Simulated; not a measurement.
The same path of CH3AlFO (7 atoms, charge -1, multiplicity 1) was run twice with different band settings. The coordinate that changes most is the dihedral H7–C1–Al2–F4.

Method: RKS revPBE/def2-SVP.

Relaxed end points:

```xyz
7
Properties=species:S:1:pos:R:3
C -0.268 0.832 -0.246
Al 0.404 -0.987 0.363
O 1.658 -1.339 1.394
F -0.619 -2.145 -0.430
H -1.144 0.778 -0.932
H -0.564 1.462 0.625
H 0.534 1.398 -0.774
```

```xyz
7
Properties=species:S:1:pos:R:3
C -0.310 0.825 -0.208
Al 0.476 -0.957 0.358
O 1.650 -1.300 1.481
F -0.371 -2.115 -0.623
H 0.124 1.691 0.339
H -0.155 1.007 -1.297
H -1.414 0.849 -0.049
```

Common settings: movable images 7; climbing image yes; spring 5.0 eV/Å²; optimiser quadratic models (default); start path IDPP; iteration limit 60; end points relaxed.

| run | force threshold |
| --- | --- |
| 1 | 0.05 eV/Å |
| 2 | 0.5 eV/Å |

(1) What does each run give, and how far can it be trusted?

Results:

(1) Run 1: converged after 6 iterations, highest image 0.000 eV above the first end. The highest image is an end point: on this band no image between the ends rises above it. Between wells the path still climbs a hump at image 5, 0.01 eV above the well before it.
Run 2: converged after 1 iterations, highest image 0.035 eV above the first end. The threshold of 0.5 eV/Å is loose, so the images may lie well off the minimum-energy path. The order of the stationary point at the top wasn't checked.
Limits of this set-up: an anion without diffuse functions, the dipole of an ion depends on the origin.

Wall-clock times: revPBE/def2-SVP relaxation (2 runs, 7 atoms), 14 s each; revPBE/def2-SVP vibrational analysis, 46 s; revPBE/def2-SVP path search (2 runs, 7 atoms), 15 to 85 s each. They ran on one thread (processor not recorded). Launch command: `dft run input.yaml --threads 1 --pin off --max-ram 2048MiB --backend cpu --events-out ev --progress --plain --runs-dir out`. This isn't a like-for-like benchmark. The program was a development build.
